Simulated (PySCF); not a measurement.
PySCF was given this input:
```python
from pyscf import gto, scf, mp

mol = gto.Mole()
mol.atom = '''
    C     0.010183   -0.006571    0.532454
    F    -0.018076    1.277920   -0.102267
    F     1.110975   -0.622813   -0.147318
    F    -1.099689   -0.650726   -0.105384
'''
mol.basis = 'cc-pvdz'
mol.charge = -1
mol.spin = 0
mol.verbose = 4
mol.max_memory = 1800
mol.build()

mf = scf.RHF(mol)
mf.kernel()

pt = mp.MP2(mf, frozen=4)
pt.kernel()
print('E(MP2) = %.10f' % pt.e_tot)
```

Task: What does this run give for the number of basis functions, total energy, SCF-reference HOMO energy, SCF-reference Mulliken (on the basis functions themselves) charges in atom order, SCF-reference HOMO-LUMO gap?

Result: 
```
Item                                                                                                              Value
--------------------------------------------------------------------------------  -------------------------------------
number of basis functions                                                                                            56
total energy                                                                                               -336.8294 Eh
SCF-reference HOMO energy                                                                                      -3.13 eV
SCF-reference Mulliken (on the basis functions themselves) charges in atom order  C1 0.34, F2 -0.45, F3 -0.45, F4 -0.45
SCF-reference HOMO-LUMO gap                                                                                    18.83 eV
```
